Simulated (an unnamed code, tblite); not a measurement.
Cost and result up the ladder for tetraphenylborate (C₂₄H₂₀B⁻) (45 atoms). Total charge -1; singlet. Geometry: PBE-D4/def2-SVP.

```tsv
atom	x (Å)	y (Å)	z (Å)
C1	2.469	-2.860	2.467
C2	2.565	-1.474	2.671
C3	1.764	-0.593	1.926
C4	0.834	-1.045	0.959
B5	0.000	0.000	0.000
C6	1.028	0.242	-1.261
C7	2.037	1.235	-1.225
C8	2.992	1.377	-2.245
C9	2.976	0.513	-3.352
C10	1.998	-0.493	-3.413
C11	1.051	-0.620	-2.383
C12	-0.401	1.395	0.774
C13	-0.743	1.417	2.147
C14	-1.199	2.579	2.792
C15	-1.335	3.778	2.074
C16	-1.019	3.787	0.705
C17	-0.566	2.616	0.077
C18	-1.460	-0.592	-0.471
C19	-2.067	-0.205	-1.690
C20	-3.361	-0.613	-2.051
C21	-4.111	-1.430	-1.188
C22	-3.545	-1.820	0.037
C23	-2.249	-1.403	0.381
C24	0.774	-2.446	0.767
C25	1.568	-3.342	1.503
H26	3.093	-3.558	3.049
H27	3.274	-1.076	3.416
H28	1.864	0.492	2.097
H29	2.075	1.919	-0.361
H30	3.758	2.168	-2.174
H31	3.722	0.620	-4.158
H32	1.975	-1.187	-4.270
H33	0.299	-1.424	-2.448
H34	-0.652	0.485	2.730
H35	-1.451	2.548	3.866
H36	-1.690	4.694	2.574
H37	-1.129	4.717	0.122
H38	-0.332	2.646	-1.000
H39	-1.502	0.444	-2.380
H40	-3.792	-0.288	-3.013
H41	-5.127	-1.756	-1.466
H42	-4.121	-2.454	0.732
H43	-1.829	-1.715	1.352
H44	0.081	-2.848	0.010
H45	1.484	-4.427	1.321
```

The unnamed code on 2 threads of AMD EPYC 7R13 on a shared host and a share (18 GiB) of an NVIDIA H100 80GB HBM3; xTB runs through tblite on one thread. Times are rough, summed over both states, and most runs start from the orbitals of an earlier one. PBE0-D4/def2-TZVP serves as the yardstick here, not as an exact answer. The other state is a doublet.

The xTB rows come from tblite. Single mean-field runs in def2-TZVP are fitted with def2-universal-jkfit. HOMO above LUMO, or a gap near zero within one spin, warns that the state may not be the lowest or that an electron is smeared out.

Raw xTB energies of ions are shifted by several eV.

```json
{"level": "GFN2-xTB", "functions": "120", "vertical IE (eV)": "8.13", "difference from PBE0-D4/def2-TZVP (eV)": "3.94", "remarks": "–"}
{"level": "GFN1-xTB", "functions": "140", "vertical IE (eV)": "9.44", "difference from PBE0-D4/def2-TZVP (eV)": "5.24", "remarks": "–"}
{"level": "PBE-D4/def2-TZVP (with forces)", "functions": "895", "vertical IE (eV)": "3.86", "difference from PBE0-D4/def2-TZVP (eV)": "-0.34", "remarks": "gap within one spin near zero (doublet)"}
{"level": "PBE0-D4/def2-TZVP", "functions": "895", "vertical IE (eV)": "4.20", "difference from PBE0-D4/def2-TZVP (eV)": "0.00", "remarks": "–"}
{"level": "BLYP-D4/def2-TZVP (with forces)", "functions": "895", "vertical IE (eV)": "3.73", "difference from PBE0-D4/def2-TZVP (eV)": "-0.46", "remarks": "gap within one spin near zero (doublet)"}
```

Question: Estimate how long each takes.

Answer: PBE-D4/def2-TZVP (with forces) 23 s; BLYP-D4/def2-TZVP (with forces) 24 s; PBE0-D4/def2-TZVP 24 s. On shared hardware such times vary by a factor of up to 3.

Wall-clock times with 45 atoms in the input: PBE-D4/def2-TZVP single point in the unnamed code (2 runs), 9.1 to 14 s each on one NVIDIA H100 GPU, with 2 threads; BLYP-D4/def2-TZVP single point in the unnamed code (2 runs), 9 to 15 s each on one NVIDIA H100 GPU, with 2 threads; PBE0-D4/def2-TZVP single point in the unnamed code (2 runs), 9.5 to 15 s each on one NVIDIA H100 GPU, with 2 threads. They ran on 2 threads of AMD EPYC 7R13, plus one NVIDIA H100 GPU. The times give a sense of scale, and aren't a controlled comparison. The machines and some GPUs were shared, so the times are rough. The unnamed code was a development build.
